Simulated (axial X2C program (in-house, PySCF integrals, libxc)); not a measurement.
## Testing model relations on BeAt

A bond curve at the LDA level, with spin–orbit coupling, was computed with an in-house all-electron X2C program for linear molecules (integrals from PySCF) (basis At dyall-cv3z [12s14p10d5f1g], Be dyall-cv3z [8s8p3d1f] (cores contracted in-house)) for the state Ω = 1/2 (⟨Sz⟩ = 0.48, ⟨Lz⟩ = 0.02 at LDA). Its fit gives Re = 2.2797 Å, ωe = 530.9 cm⁻¹, ωexe = 3.23 cm⁻¹ and αe = 3.222e-03 cm⁻¹; the masses are 209.9871 and 9.0122 u. Two-component means X2C with spin–orbit coupling and atomic mean-field Coulomb and Gaunt terms.

Problem. Find the reduced mass, Be and the force constant.

Solution. From the LDA values: μ = 8.6413 u. Be = 16.8576/(μ Re²) = 0.3754 cm⁻¹. k = 5.8918×10⁻⁷ μ ωe² = 1.44 mdyn/Å.

Problem. Estimate De from a Morse curve and compare with the computed well depth of 2.199 eV to At + Be.

Solution. De(Morse) = ωe²/(4ωexe) = 2.705 eV against 2.199 eV computed, a ratio of 1.23. The extrapolation overshoots: the well softens faster than a Morse curve, or the lowest atomic limit lies below the one to which the curve heads.

Problem. The dipole moment p changes by 3.48 D/Å at Re. What harmonic infrared intensity follows?

Solution. I = 42.256 × (dp/dR)²/μ = 59 km/mol.

Problem. Estimate the centrifugal constant by the Kratzer relation.

Solution. D = 4Be³/ωe² = 7.51e-07 cm⁻¹.

Problem. Where do the fundamental and the first overtone lie?

Solution. ν(1←0) = ωe − 2ωexe = 524.4 cm⁻¹; ν(2←0) = 2ωe − 6ωexe = 1042.4 cm⁻¹.

The state is a single determinant with fixed occupations, the lowest that a limited PBE0 search found. Dissociation energies refer to the lowest single-determinant-based atoms at the same level and basis. Density functionals use the spin component along the axis (collinear). Without a current term, density functionals place determinants with orbital angular momentum somewhat too high.

Run time: the run behind this (2 atoms in its input) took 3.4 s (wall time) on 2 threads of Arm Neoverse V1. The host was shared, so the time is rough.
